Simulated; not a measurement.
All-electron atom: the scandium ion Sc20+ in 1s1. All-electron calculation, scalar-relativistic Kohn-Sham, r2SCAN, spin-polarised, spherical densities, finite nucleus; open shells are filled with parallel spins first; meta-GGA in the generalised Kohn-Sham scheme; Fermi nuclear charge, rms radius 3.5459 fm. Program: a radial shooting solver on a logarithmic mesh with Libxc functionals.

Radial electron density D(r) = 4 pi r^2 rho(r):

r (bohr),D(r) (e/bohr)
0.004593,0.6856
0.005016,0.8015
0.005521,0.9485
0.006078,1.120
0.006637,1.302
0.007306,1.530
0.008042,1.794
0.008781,2.069
0.009666,2.410
0.01064,2.797
0.01162,3.194
0.01279,3.676
0.01408,4.209
0.01537,4.743
0.01692,5.373
0.01863,6.046
0.02034,6.694
0.02239,7.425
0.02465,8.163
0.02691,8.831
0.02963,9.525
0.03261,10.16
0.03561,10.65
0.0392,11.08
0.04315,11.34
0.04712,11.42
0.05186,11.31
0.05709,10.98
0.06234,10.48
0.06862,9.731
0.07554,8.799
0.08249,7.821
0.0908,6.670
0.09995,5.492
0.1091,4.443
0.1201,3.386
0.1322,2.464
0.1444,1.760
0.159,1.156
0.175,0.7141
0.1911,0.4328
0.2103,0.2335
0.2315,0.1162
0.2528,0.05669
0.2783,0.02360
0.3063,0.008826
0.3345,0.003232
0.3682,0.0009549
0.4053,0.0002450

D(r) has 1 maximum, at r = 0.0471 bohr.

The run behind this needed 0.05 s on one thread (processor not recorded).
